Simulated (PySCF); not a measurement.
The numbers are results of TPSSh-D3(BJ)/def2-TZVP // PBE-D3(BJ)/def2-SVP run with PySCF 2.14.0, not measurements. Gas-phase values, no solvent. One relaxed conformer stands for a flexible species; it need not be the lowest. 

Reference species: [Hf(F)3(OCH3)] (neutral, multiplicity 1).

| Property | Value |
|---|---|
| charge on the central atom (Mulliken) | 1.66 e |
| coordination number | 4 |

Changed species: [Hf(F)3(OH)] (Y = OH; the reference has Y = OCH3).

Problem. Predict the effect on the charge on the central atom (Mulliken) and coordination number.

Solution. the charge on the central atom (Mulliken) goes up by 0.03 e, to 1.69 e; the coordination number is nearly the same.
